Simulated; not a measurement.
Polarisabilities and homonuclear dispersion coefficients (atomic units). Method: scalar-relativistic Kohn-Sham, LDA (Slater exchange, VWN5 correlation), spin-unpolarised, spherical densities, finite nucleus; Fermi nuclear charge, rms radius of each element as measured or else 0.836 A^(1/3) + 0.57 fm; computed with a radial shooting solver on a logarithmic mesh with Libxc functionals. Response by self-consistent Sternheimer equations with the Hartree and adiabatic LDA kernel, the relativistic mass of each level held fixed and spin-orbit coupling left out. "Uncoupled" leaves out the induced potential. Quadrupole and octupole values are given only where no p, d or f shell is open.

| species | configuration | alpha1 (bohr^3) | alpha1, uncoupled | alpha2 (bohr^5) | alpha3 (bohr^7) | C6 | C8 | recommended alpha1 |
|---|---|---|---|---|---|---|---|---|
| Ne | [Ne] | 3.055 | 3.488 | 9.678 | 65.28 | 7.403 | 114.8 | 2.6611 +/- 3e-05 |
| Mg2+ | [Ne] | 0.5134 | 0.5820 | 0.6061 | 1.283 | 0.6232 | 3.753 | - |
| Al3+ | [Ne] | 0.2831 | 0.3187 | 0.2434 | 0.3599 | 0.2651 | 1.171 | - |
| Si4+ | [Ne] | 0.1713 | 0.1915 | 0.1128 | 0.1241 | 0.1279 | 0.4346 | - |
| P5+ | [Ne] | 0.1105 | 0.1228 | 0.05780 | 0.04932 | 0.06751 | 0.1826 | - |
| S6+ | [Ne] | 0.07490 | 0.08273 | 0.03189 | 0.02178 | 0.03816 | 0.08424 | - |
| Cl7+ | [Ne] | 0.05270 | 0.05790 | 0.01865 | 0.01044 | 0.02276 | 0.04184 | - |
| Ar8+ | [Ne] | 0.03823 | 0.04181 | 0.01143 | 0.005348 | 0.01419 | 0.02206 | - |

Recommended values: Schwerdtfeger and Nagle, table of static dipole polarisabilities (2023 update), measured or computed.

Run times: 8 timed runs behind this needed 0.16 to 0.17 s of wall time each (median 0.17 s), on one thread (processor not recorded).
